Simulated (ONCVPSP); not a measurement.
## Transferability test, ONCV potential for neptunium (Np)

- Element: Np (Z = 93)
- Generator: ONCVPSP 4.0.1
- Type: optimised norm-conserving Vanderbilt (ONCV)
- Functional: LDA (Perdew-Zunger)
- Relativity: scalar-relativistic
- Frozen core: [Xe] 4f14 5d10
- Valence charge: 15
- Reference configuration: 5f3.5 6s2 6p6 6d1.5 7s2
- Partial waves: 6s+7s: rc 2.55 bohr, ncon 5, nbas 8, qcut 4.6 1/bohr, 2 projectors; 6p: rc 1.75 bohr, ncon 3, nbas 8, qcut 5 1/bohr, 2 projectors, debl 1.5 Ha; 6d: rc 2.65 bohr, ncon 4, nbas 7, qcut 4.3 1/bohr, 3 projectors, debl 2.3 Ha; 5f: rc 1.30 bohr, ncon 3, nbas 7, qcut 7.3 1/bohr, 2 projectors, debl 0.8 Ha
- Local potential: polynomial inside 0.90 bohr (lpopt 1, dvloc0 3 Ha)
- Core correction: Teter function, fcfact 6, rcfact 1.2

Energies are relative to the spin-unpolarised reference configuration 5f3.5 6s2 6p6 6d1.5 7s2; without spin polarisation the order of configurations can differ from experiment.

```json
{"valence configuration": "5f4 6s2 6p6 6d1 7s0", "charge": "+2", "ΔE all-electron (eV)": "18.293", "error AE − PS (meV)": "-16"}
{"valence configuration": "5f4 6s2 6p6 6d2 7s0", "charge": "+1", "ΔE all-electron (eV)": "7.443", "error AE − PS (meV)": "-8.4"}
```

Task: What are ΔE and the potential's error for 5f4 6s2 6p6 6d1 7s2?

Result: ΔE = -1.312 eV all-electron; the error (AE − PS) is -24 meV.

Task: What are ΔE and the potential's error for 5f4 6s2 6p6 6d1 7s1?

Result: ΔE = 5.736 eV all-electron; the error (AE − PS) is -20 meV.

Note: ghosts flagged at negative energy: s at -265.3 eV, p at -84.2 eV, f at -625.9 eV; GHOST(+) flagged for d at 121.7 eV. A true bound ghost makes a file unfit for plane-wave use.

Timing: the ONCVPSP run behind this took 4.8 s (wall time) on one thread (processor not recorded).
